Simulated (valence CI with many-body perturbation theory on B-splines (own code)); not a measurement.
The numbers below are computed, except where a source is named.
## Hyperfine factors and g values of Rf XCI

Level of theory: relativistic CI+MBPT: four valence electrons over a frozen Dirac-Fock core [Ne], a basis of 11 s, 11 p, 10 d, 8 f, 5 g, 2 h functions for each j, with the one-electron correlation potential Σ1, the two-electron term Σ2, the three-electron term Σ3, Breit, model QED; selected CI, second order for the rest, scaled by the run's own slope (own B-spline code, finite nucleus).

No measured spectrum was set against this ion. As an estimate, large intervals hold to a few tenths of a per cent, small ones and those within an open d or f shell to about a per cent. Among the levels kept, up to 670 cm⁻¹ of a level comes from second order outside the variational space, and about a tenth of that is noise between levels of different J, which matters for small intervals.

A/g_I is the dipole constant over the nuclear g factor μ/I (μ in nuclear magnetons, uniformly magnetised nucleus), B/Q the quadrupole constant per barn. Both hold the static response of the core; the bare values leave it out. Large factors of s and p1/2 electrons are usually good to 5 to 10 %; those of open d and f shells near neutrality can be off by tens of per cent, and small factors of p3/2, d and f electrons come from cancelling terms and can be off by a factor of two or in sign, in half-filled shells by more. B is blank for J = 1/2, where it vanishes, and for nearly pure S terms. Energies count from the lowest level. Levels with J = 0 are left out.

Levels are named by their leading jj configuration (3d3/2^4 stands for four electrons in 3d with j = 3/2), which in mixed levels can hold well under half, so a name can repeat and another be missing. Letters in brackets count levels of one name in rising energy.

```csv
Level,E (× 10³ cm⁻¹),g,A/g_I (MHz),A/g_I bare,B/Q (MHz/b),B/Q bare
(3s^2 3p1/2 3p3/2) J=1,15862,1.475,-2960000,-2920000,813000,805000
(3s^2 3p1/2 3p3/2) J=2,15962,1.137,4410000,4350000,1580000,1560000
(3s 3p1/2^2 3p3/2) J=2,18300,1.459,1.01e+07,9930000,1550000,1530000
(3s 3p1/2^2 3p3/2) J=1,18559,1.022,-7150000,-7020000,653000,648000
(3s^2 3p1/2 3d3/2) J=2,18599,0.753,4330000,4290000,362000,367000
(3s^2 3p1/2 3d3/2) J=1,19280,0.912,-5120000,-5020000,367000,366000
(3s 3p1/2^2 3d3/2) J=1,21102,0.460,-9290000,-9110000,148000,151000
(3s 3p1/2^2 3d3/2) J=2,21202,1.081,1.00e+07,9890000,292000,298000
(3s^2 3p1/2 3d5/2) J=2,21990,1.265,-2330000,-2290000,239000,241000
(3s^2 3p1/2 3d5/2) J=3,22025,1.083,2700000,2670000,270000,272000
(3s 3p1/2^2 3d5/2) J=3,24437,1.311,6640000,6540000,262000,265000
(3s 3p1/2^2 3d5/2) J=2,24625,1.031,-6340000,-6210000,215000,217000
(3s^2 3p3/2^2) J=2,31940,1.302,739000,732000,45800,45300
(3s 3p1/2 3p3/2^2) J=2 [a],34004,1.494,5260000,5180000,121000,120000
(3s 3p1/2 3p3/2^2) J=3,34255,1.290,9130000,8990000,86500,86000
(3s 3p1/2 3p3/2^2) J=2 [b],34488,1.104,1720000,1700000,-6770,-6380
(3s 3p1/2 3p3/2^2) J=1 [a],34533,1.218,4560000,4500000,-993000,-985000
(3s 3p1/2 3p3/2^2) J=1 [b],34737,1.305,9460000,9310000,945000,935000
(3s^2 3p3/2 3d3/2) J=3,34950,1.054,975000,973000,1830000,1820000
(3s^2 3p3/2 3d3/2) J=1,35112,1.130,1180000,1180000,-851000,-845000
(3s^2 3p3/2 3d3/2) J=2,35139,1.039,-540000,-515000,-77100,-76400
(3s 3p1/2 3p3/2 3d3/2) J=2 [a],36610,1.070,2040000,2020000,-104000,-103000
(3s 3p1/2 3p3/2 3d3/2) J=1 [a],36693,1.076,3090000,3060000,-731000,-727000
(3s 3p1/2 3p3/2 3d3/2) J=3 [a],36766,1.093,5780000,5690000,697000,694000
(3s 3p1/2 3p3/2 3d3/2) J=4,36985,1.113,7220000,7110000,1790000,1780000
(3s 3p1/2 3p3/2 3d3/2) J=2 [b],37007,1.250,5480000,5400000,-80100,-81700
(3s 3p1/2 3p3/2 3d3/2) J=2 [c],37133,0.899,4960000,4890000,-558000,-551000
(3s 3p1/2 3p3/2 3d3/2) J=3 [b],37268,1.101,4530000,4470000,1190000,1180000
(3s 3p1/2 3p3/2 3d3/2) J=1 [b],37336,1.320,1.45e+07,1.43e+07,528000,525000
(3s 3p1/2 3p3/2 3d3/2) J=3 [c],37360,1.045,2460000,2430000,1480000,1470000
(3s 3p1/2 3p3/2 3d3/2) J=1 [c],37376,1.050,1.36e+07,1.34e+07,360000,359000
(3s 3p1/2 3p3/2 3d3/2) J=2 [d],37440,1.224,1400000,1390000,896000,886000
(3s 3p1/2 3p3/2 3d3/2) J=2 [e],37691,0.979,-785000,-756000,108000,111000
(3s 3p1/2 3p3/2 3d3/2) J=1 [d],37754,0.993,-2350000,-2290000,-619000,-616000
```

Timing: the calculation behind this needed 1.9 min of wall time on one thread of Arm Neoverse V2. The host was shared, so the time is rough.
